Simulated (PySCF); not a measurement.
Al(F)2(Cl)(SH2) (AlClF2H2S), SMILES S.[F][Al]([F])[Cl] (of its parts, which are bonded in the computed structure), neutral, multiplicity 1. Atoms are numbered in the order given.

```xyz
7

Al     0.5902     0.0813     0.1375
F      1.7601    -0.6747    -0.7654
F      0.6810    -0.0747     1.7946
Cl    -0.2664     1.8477    -0.6157
S     -1.3422    -1.4736    -0.1088
H     -1.3861    -1.6739     1.2293
H     -2.2511    -0.4720    -0.0721
```
Charge 0, spin multiplicity 1.

The structure is a stationary point at PBE0-D3(BJ)/def2-SVP. The structure was generated by enumeration; whether it is a known compound was not checked.

These are PySCF with PBE/def2-TZVP values and carry that method's errors.

ESP charges are fitted to the potential on shells at 1.4 to 2.0 van der Waals radii. Atomic charges (e):

```csv
atom,ESP fit,meta-Löwdin,IAO,Löwdin,Mulliken
Al1,[?],1.10,1.21,-0.85,0.60
F2,-0.38,-0.52,-0.56,-0.01,-0.31
F3,-0.41,-0.54,-0.57,-0.02,-0.32
Cl4,[?],-0.35,-0.39,0.28,-0.27
S5,[?],0.01,0.01,0.41,-0.15
H6,0.19,0.15,0.15,0.10,0.22
H7,0.15,0.15,0.15,0.09,0.22
```

Problem. Fill in the missing entries. (The exact figures need the calculation; the answer reports its results.)

Solution. 
- Al1, ESP fit: 0.83
- Cl4, ESP fit: -0.31
- S5, ESP fit: -0.07
